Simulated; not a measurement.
Stretching the B1–I3 bond in BHI2 (SMILES IBI) (multiplicity 1 held, fragments rigid). Energies count from the point at 2.114 Å.
Geometry at that point (charge 0, multiplicity 1):
```xyz
4

B     -0.7042    -0.4270    -0.4638
H     -1.5832    -0.9600    -1.0428
I     -0.4043     1.6431    -0.7670
I      0.5006    -1.5847     0.8305
```

R- and RO- levels are restricted; in cc, def2 and unpolarised 6-31G sets they are followed outwards from rest. Active spaces are followed from a long bond inwards. Curves can end on different states.

Cores are frozen in the correlated methods. Filled d and f shells under p-block atoms count as core.

Codes used: the program. Each number belongs to the level named beside it. In def2 rows elements past Kr take small-core potentials, without spin–orbit coupling.

R-PBE/def2-TZVPP gives 100.96 kcal/mol for the energy at R = 6.763 Å.

**Question.** How do the other levels lie against it? Give each less PBE: R-r2SCAN/def2-TZVPP, R-B3LYP/def2-TZVPP, R-wB97X-V/def2-TZVPP, R-MP2/def2-TZVPP, R-CCSD(T)/def2-TZVPP, SC-NEVPT2 on CASSCF(6,4)/def2-TZVPP, FIC-MRCISD+Q on CASSCF(6,4)/def2-TZVPP.

**Answer.** R-r2SCAN/def2-TZVPP 6.68; R-B3LYP/def2-TZVPP 6.34; R-wB97X-V/def2-TZVPP 44.25; R-MP2/def2-TZVPP 8.43; R-CCSD(T)/def2-TZVPP -72.09; SC-NEVPT2 on CASSCF(6,4)/def2-TZVPP -11.88; FIC-MRCISD+Q on CASSCF(6,4)/def2-TZVPP -14.83 kcal/mol. 4 of 7 lie above PBE; the widest gap is to R-CCSD(T)/def2-TZVPP. Restricted coupled cluster breaks down on a bond stretched this far: its value, far below both multireference levels, is a failure of the method and not the bond's true energy.

Doubts at one or more of the structures used: a restricted determinant that unrestricted orbitals would lower (R-PBE/def2-TZVPP, R-r2SCAN/def2-TZVPP, R-B3LYP/def2-TZVPP, R-wB97X-V/def2-TZVPP, R-MP2/def2-TZVPP, R-CCSD(T)/def2-TZVPP); other coupled-cluster roots lie near (R-CCSD(T)/def2-TZVPP); T1 above 0.05 (R-CCSD(T)/def2-TZVPP); active orbitals that take no part (SC-NEVPT2 on CASSCF(6,4)/def2-TZVPP, FIC-MRCISD+Q on CASSCF(6,4)/def2-TZVPP).
